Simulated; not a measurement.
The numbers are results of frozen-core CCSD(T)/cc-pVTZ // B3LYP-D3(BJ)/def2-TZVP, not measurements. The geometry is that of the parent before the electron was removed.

Input:
```yaml
crystal:
  periodic: [false, false, false]
  atoms:
    - { symbol: N, position_ang: [2.122391, -0.314266, -0.035066] }
    - { symbol: B, position_ang: [0.972429, 0.141307, -0.093689] }
    - { symbol: C, position_ang: [-0.496912, 0.63427, -0.14437] }
    - { symbol: N, position_ang: [-1.513597, -0.387664, 0.19146] }
    - { symbol: H, position_ang: [3.052416, -0.654378, 0.004693] }
    - { symbol: H, position_ang: [-0.723795, 1.026978, -1.139079] }
    - { symbol: H, position_ang: [-0.628814, 1.482021, 0.533172] }
    - { symbol: H, position_ang: [-1.436436, -1.17685, -0.440199] }
    - { symbol: H, position_ang: [-1.347682, -0.75142, 1.12308] }
basis:
  gaussian: { orbitals: cc-pVTZ }
correlation:
  method: ccsd_t
total_charge: 1
magnetization:
  spin_polarized: true
  initial_magnetization: 1
```

Output:

```
WARN dft: RAYON_NUM_THREADS=2 ignored (pool sized by the plan → 2); use --threads N
Functional definition: HF
1092 factors; integrals over basis functions are off by at most 1.2e-3 eV
mean field evaluation 1: about -4730.8504 eV, gradient 3.9e1 eV
mean field evaluation 2: about -4730.8535 eV, gradient 3.9e1 eV
mean field evaluation 4: about -4737.6867 eV, gradient 4.9e0 eV
mean field evaluation 8: about -4738.0015 eV, gradient 1.3e-1 eV
mean field evaluation 16: about -4737.6837 eV, gradient 4.9e0 eV
mean field evaluation 32: about -4737.4525 eV, gradient 1.5e-1 eV
mean field evaluation 64: about -4737.4528 eV, gradient 4.2e-4 eV
mean field evaluation 96: about -4737.4486 eV, gradient 5.6e-3 eV
mean field evaluation 128: about -4732.1020 eV, gradient 9.4e-3 eV
mean field evaluation 160: about -4731.9855 eV, gradient 6.9e-4 eV
mean field evaluation 192: about -4732.8144 eV, gradient 1.1e0 eV
mean field -4738.00153674 eV, -174.1183449425 hartree, gradient 5.7e-6 eV, S^2 0.761689; 7 other end points of the search recorded, 0 dependent functions left out
determinant -4738.00153674 eV, -174.1183449425 hartree, with singles and doubles -4756.43004009 eV, -174.7955799492 hartree
determinant -4737.45278017 eV, -174.0981785105 hartree, with singles and doubles -4755.38167717 eV, -174.7570533225 hartree
determinant -4737.44856694 eV, -174.0980236769 hartree, with singles and doubles -4755.46277535 eV, -174.7600336257 hartree
determinant -4737.28561103 eV, -174.0920351578 hartree, with singles and doubles -4755.91445703 eV, -174.7766326211 hartree
determinant -4738.00153674 eV, -174.1183449425 hartree, with singles and doubles -4756.24040956 eV, -174.7886111560 hartree
determinant -4737.45278017 eV, -174.0981785105 hartree, with singles and doubles -4755.19226569 eV, -174.7500925789 hartree
determinant -4737.44856694 eV, -174.0980236769 hartree, with singles and doubles -4755.26857676 eV, -174.7528969593 hartree
determinant -4737.28561103 eV, -174.0920351578 hartree, with singles and doubles -4755.71851955 eV, -174.7694320518 hartree
determinant -4738.00153674 eV, -174.1183449425 hartree, with singles and doubles -4756.24874310 eV, -174.7889174079 hartree
determinant -4737.28561103 eV, -174.0920351578 hartree, with singles and doubles -4756.12314838 eV, -174.7843018868 hartree
4 core orbitals not correlated
reference -4738.00153674 eV, -174.1183449425 hartree; 11, 10 occupied and 175, 176 virtual orbitals, 1092 factors
second order -17.36128760 eV of doubles, -0.00000000 eV of singles
cycle   1  -18.24719648 eV  change    9.9e-6 eV  update   5.3e-6
perturbative correction -0.81163615 eV, -0.0298270783 hartree
Total energy: -4757.06036937 eV, -174.8187441229 hartree
```

Cost: very roughly 60 core-minutes.
